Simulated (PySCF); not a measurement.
# Distorted geometries of [Th(S2)]2+

[Th(S2)]2+ (singlet). PySCF 2.14.0, RKS PBE, Th Stuttgart RSC 1997 with ECP60, S def2-SVP; non-relativistic Hamiltonian with scalar-relativistic core potentials where named; density fitting; no spin-orbit coupling. Relaxed geometry:

```xyz
3

Th    0.0000    0.0000   -0.3457
S     1.0862    0.0000    1.8751
S    -1.0862    0.0000    1.8751
```

Q: Order these distorted geometries by energy above the relaxed one, lowest first.
A.
```xyz
3

Th   -0.0071    0.0012   -0.3083
S     1.1065    0.0143    1.8377
S    -1.0995   -0.0155    1.8750
```
B.
```xyz
3

Th    0.1467   -0.1519   -0.2238
S     0.9396    0.0397    1.8309
S    -1.0863    0.1122    1.7973
```
C.
```xyz
3

Th   -0.1307    0.0785   -0.4284
S     0.8862   -0.0750    1.7367
S    -0.7555   -0.0035    2.0962
```

A: A (0.04 eV), B (0.96 eV), C (3.05 eV).

Q: Which forces (eV/Å) act in the one that lies 3.05 eV up?

A: 
```
Th   -0.83   0.04   0.17
S    17.96  -0.84  -2.74
S   -17.13   0.80   2.57
```
Forces carry noise of the integration grid, about 0.01 to 0.03 eV/Å.

Run times: 4 timed runs behind this (inputs of 3 atoms) took 6.1 to 35 s of wall time each, on 2 threads of Arm Neoverse V2. The hosts were shared with other jobs.
